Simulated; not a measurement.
`[CH3][Zn][O]C=N` + NH₃ → `[CH3][Zn][NH2]` + `N=CO`  (ligand exchange at a Zn–O bond)

Isolated molecules relaxed with PBE0-D4/def2-TZVP; ΔE leaves out vibrations. CCSD(T)/CBS is the MP2 limit (def2-TZVPP, def2-QZVPP) plus CCSD(T) − MP2 in def2-TZVPP, frozen cores. This one scheme is used for every species. DFT in def2-TZVPP. Scalar relativity is left out up to krypton. One conformer a species, not always the lowest.

```csv
species,r2SCAN-D4 energy (Eh)
`[CH3][Zn][O]C=N`,-1988.56235
NH₃,-56.54866
`[CH3][Zn][NH2]`,-1875.23917
`N=CO`,-169.85973
```

Task: Work out ΔE.

Result: ΔE = (-1875.23917) + (-169.85973) − (-1988.56235) − (-56.54866) = 0.01211 Eh = +31.8 kJ/mol. CCSD(T)/CBS gives +32.3 kJ/mol.

Largest T1 diagnostic among the species: 0.016.

In def2-TZVPP, CCSD(T) changes the Hartree–Fock value by −7.4 kJ/mol (the triples alone add +0.3 kJ/mol) and MP2 changes it by −11.4 kJ/mol. Leaving LDA and LC-ωPBE aside and taking each functional with its dispersion term where it has one, the values, not all of them listed here, spread over 8.7 kJ/mol, from ωB97M-V to B97M-V. LDA lies −7.2 kJ/mol from PBE without D4.

Wall-clock times of runs on species here (4 to 10 atoms): LC-wPBE/def2-TZVPP single point (4 runs), 0.75 to 6 s each on 2 to 4 threads; CCSD(T)/def2-QZVPP single point (2 runs), 10 s to 9.2 min each on 2 threads. They ran on AMD EPYC 7R13 or Arm Neoverse V2. The hosts were shared with other jobs. The program was a development build.
